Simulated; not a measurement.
Q: Coulomb parameter of the 3d shell of the cobalt ion Co+ in the model configuration [Ar] 3d7 4s1, as a second difference U = [E(n + 0.25) + E(n - 0.25) - 2 E(n)] / (0.25)^2 with all orbitals relaxed. "Bare": the charge of the atom changes with n. "Screened": the 4s shell takes up the change at fixed total charge, which measures U(3d,3d) + U(4s,4s) - 2 U(3d,4s). Calculated with a radial shooting solver on a logarithmic mesh with Libxc functionals: Dirac Kohn-Sham, PBE, spin-unpolarised, spherical densities, finite nucleus; open shells are shared between the two j in proportion to 2j + 1; Fermi nuclear charge, rms radius 3.7875 fm. Estimate both.

A: U(bare) = 14.778 eV, U(screened by 4s) = 3.595 eV.

Timing: 5 timed runs behind this took 0.08 s of wall time each, on one thread of Arm Neoverse V2. The hosts were shared with other jobs.
